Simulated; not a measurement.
Pa25+, configuration [Kr] 4d10 4f14 5s2 5p4. Calculated with a radial shooting solver on a logarithmic mesh with Libxc functionals: non-relativistic Kohn-Sham, LB94 model potential, spin-polarised, spherical densities, point nucleus; open shells are filled with parallel spins first (spin-orbit coupling, left out, can overturn this in heavy ions); relativity is left out, which matters for an element this heavy.

Unscreened Slater integrals over Kohn-Sham orbitals (cm^-1). They are taken over the spin-up orbitals.

\begin{tabular}{lr}
integral & value \\ \hline
F0(5p,5p) & 270890 \\
F2(5p,5p) & 146450 \\
F0(5p,5s) & 274050 \\
G1(5p,5s) & 190240 \\
F0(5p,4f) & 333550 \\
F2(5p,4f) & 105200 \\
G2(5p,4f) & 30549 \\
G4(5p,4f) & 29049 \\
F0(5s,5s) & 277390 \\
F0(5s,4f) & 339580 \\
G3(5s,4f) & 31211 \\
F0(4f,4f) & 572900 \\
F2(4f,4f) & 297880 \\
F4(4f,4f) & 192920 \\
F6(4f,4f) & 140650 \\
\end{tabular}

Derived for the open shells (J is the average intra-shell exchange parameter used in DFT+U). 5p: J = F2/5 = 29290 cm^-1.

Cost: the run behind this took 0.21 s of wall time on one thread (processor not recorded).
